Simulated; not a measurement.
Consider the formal exchange of groups at a C–B bond: `CBCBr` + `[CH3][GaH2]` → `[CH3][GaH][CH2]Br` + `BC`.

Isolated molecules relaxed with PBE0-D4/def2-TZVP; ΔE leaves out vibrations. CCSD(T)/CBS adds triple-zeta CCSD(T) − MP2 to the extrapolated MP2 energy (def2 sets, frozen cores). This one scheme is used for every species. Functionals use def2-TZVPP. B3LYP here is the variant with VWN-RPA as its local correlation; programs differ in this. For Br, Ga outer-core shells are correlated without core-valence functions, which leaves a few kJ/mol of doubt a bond. Scalar relativity is left out up to krypton. Each species was taken in one conformer, which may not be the lowest. Close contacts that the SMILES don't draw, and that count in the energies: Br···B 2.47 Å in `CBCBr`; Br···Ga 2.83 Å in `[CH3][GaH][CH2]Br`.

`CBCBr`:

```xyz
10

C     1.116   -0.140    0.786
B     0.210    0.422   -0.352
C    -1.326    0.142   -0.403
Br   -0.931   -1.370   -1.614
H     2.100   -0.457    0.434
H     1.302    0.694    1.478
H     0.665   -0.947    1.368
H     0.661    1.134   -1.205
H    -1.818   -0.287    0.466
H    -1.979    0.809   -0.958
```

`[CH3][GaH2]`:

Cartesian coordinates in Å:
```
C -0.638 -0.476 -0.430
Ga 0.762 0.530 0.515
H -1.096 0.177 -1.181
H -0.245 -1.352 -0.946
H -1.434 -0.784 0.251
H 0.372 1.551 1.649
H 2.281 0.354 0.142
```

`[CH3][GaH][CH2]Br`:

```xyz
10

C    -0.519   -1.535    0.571
Ga    0.648   -0.262   -0.361
C    -0.028    1.579   -0.662
Br    0.693    2.171    1.089
H     0.049   -2.178    1.245
H    -1.291   -1.017    1.141
H    -1.014   -2.181   -0.161
H     2.111   -0.552   -0.840
H     0.450    2.210   -1.405
H    -1.098    1.765   -0.617
```

`BC`:

```xyz
7

B     0.302    0.654   -0.504
C    -0.169   -0.485    0.433
H    -0.104    1.773   -0.366
H     1.030    0.428   -1.430
H    -0.484   -0.167    1.429
H    -1.081   -0.863   -0.063
H     0.507   -1.340    0.502
```

Q: Is it downhill or uphill in electronic energy at CCSD(T)/CBS, and by how much? (Estimate.)

A: The calculation gave: Uphill: ΔE = +15.2 kJ/mol.

Q: What do these levels give: r2SCAN-D4, B3LYP-D4, ωB97X-V, ωB97M-V, PBE, r2SCAN, B3LYP, MP2/def2-TZVPP, SCS-MP2/def2-TZVPP, HF/def2-QZVPP, SCS-MP2/def2-QZVPP, MP2/CBS(def2)? (Estimate.)

A: the program gave: r2SCAN-D4 23.1, B3LYP-D4 21.3, ωB97X-V 20.9, ωB97M-V 22.4, PBE 26.6, r2SCAN 23.2, B3LYP 21.7, MP2/def2-TZVPP 17.7, SCS-MP2/def2-TZVPP 16.7, HF/def2-QZVPP 17.6, SCS-MP2/def2-QZVPP 15.5, MP2/CBS(def2) 14.4 kJ/mol.

Largest T1 diagnostic among the species: 0.012.

Wall times of runs on species here (7 to 10 atoms): PBE0-D4/def2-TZVPP single point (4 runs), 1.3 to 4.7 s each; r2SCAN-D4/def2-TZVPP single point (4 runs), 1.9 to 7 s each; wB97X-V/def2-TZVPP single point (4 runs), 3.7 to 12 s each; wB97M-V/def2-TZVPP single point (4 runs), 3.8 to 18 s each; MP2/def2-QZVPP single point (3 runs), 9 to 45 s each; CCSD(T)/def2-TZVPP single point (4 runs), 7 s to 5.3 min each. They ran on 2 to 4 threads of Arm Neoverse V1 (where recorded). Some hosts were shared with other jobs. The program was a development build.
